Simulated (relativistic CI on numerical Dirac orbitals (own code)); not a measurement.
What each ingredient does to the levels of Ac⁶¹⁺

Base calculation: Dirac-Coulomb-Breit CI, KLI orbitals optimised for each configuration, model QED (radiative potential, 1s self-energy scaled to tabulated hydrogen-like ionisation energies), unscaled Slater integrals.

Configurations in the expansion (outside the closed core [Ne]): 3s²3p⁶3d¹⁰, 3s²3p⁶3d⁹4s, 3s²3p⁶3d⁹4p, 3s²3p⁶3d⁹4d, 3s²3p⁵3d¹⁰4s, 3s²3p⁶3d⁹4f, 3s²3p⁵3d¹⁰4p, 3s²3p⁶3d⁸4s², 3s²3p⁵3d¹⁰4d, 3s²3p⁶3d⁸4s4p, 3s3p⁶3d¹⁰4s, 3s²3p⁶3d⁹5s, 3s²3p⁵3d¹⁰4f, 3s²3p⁶3d⁸4p², 3s²3p⁶3d⁸4s4d, 3s²3p⁶3d⁹5p. Levels of other configurations are missing.

Variants: (1) configuration mixing switched off. Shifts of the energy above 3s²3p⁶3d¹⁰ ¹S0, in eV, for the lowest level and the first level of each name with at least 55 % of one term (blank where a level changes its place among those of its configuration and J or its character, or is not in the variant):

| Level | Base | Δ(1) |
| --- | --- | --- |
| 3s²3p⁶3d¹⁰ ¹S0 | 0.00 | 0.00 |
| 3s²3p⁶3d⁹4s ³D3 | 2492.79 | +0.14 |
| 3s²3p⁶3d⁹4s ¹D2 | 2495.33 | +0.15 |
| 3s²3p⁶3d⁹4s ³D1 | 2654.49 | +0.09 |
| 3s²3p⁶3d⁹4s ³D2 | 2655.98 | +0.01 |
| 3s²3p⁶3d⁹4p ³F°2 | 2790.06 | -0.04 |
| 3s²3p⁶3d⁹4p ³F°4 | 2902.64 | +0.01 |
| 3s²3p⁶3d⁹4p ¹P°1 | 2906.54 | +0.89 |
| 3s²3p⁶3d⁹4p ³D°3 | 2909.43 | -0.17 |
| 3s²3p⁶3d⁹4p ³P°0 | 3060.43 | +0.29 |
| 3s²3p⁵3d¹⁰4s ³P°2 | 3153.18 | -1.66 |
| 3s²3p⁶3d⁹4d ¹P1 | 3153.46 | +0.56 |
| 3s²3p⁶3d⁹4d ³G5 | 3155.62 | -0.15 |
| 3s²3p⁵3d¹⁰4s ¹P°1 | 3157.62 | -1.39 |
| 3s²3p⁶3d⁹4d ³D3 | 3161.10 | -0.05 |
| 3s²3p⁶3d⁹4d ³F4 | 3163.54 | -0.25 |
| 3s²3p⁶3d⁹4d ³P0 | 3191.90 | +0.63 |
| 3s²3p⁶3d⁹4d ³G3 | 3261.06 | -0.22 |
| 3s²3p⁶3d⁹4d ³F2 | 3268.27 | +0.48 |
| 3s²3p⁶3d⁹4d ¹S0 | 3313.09 | +4.97 |
| 3s²3p⁶3d⁹4f ³P°0 | 3351.71 | +0.31 |
| 3s²3p⁶3d⁹4f ³P°1 | 3356.32 | +0.17 |

At this charge energies of transitions that change n are usually good to better than 1 %, and those within a shell (Δn = 0) to a few per cent.

Ionisation energy from the two ground configurations alone: base 6766.98 eV. The NIST ASD value (theoretical) is 6767 eV.

LS names give the leading component of a level, which can be under half, so a name can repeat, a term be missing and a line seem to break the LS rules.

Two timed runs behind this needed 1.5 s of wall time each, on one thread (processor not recorded).
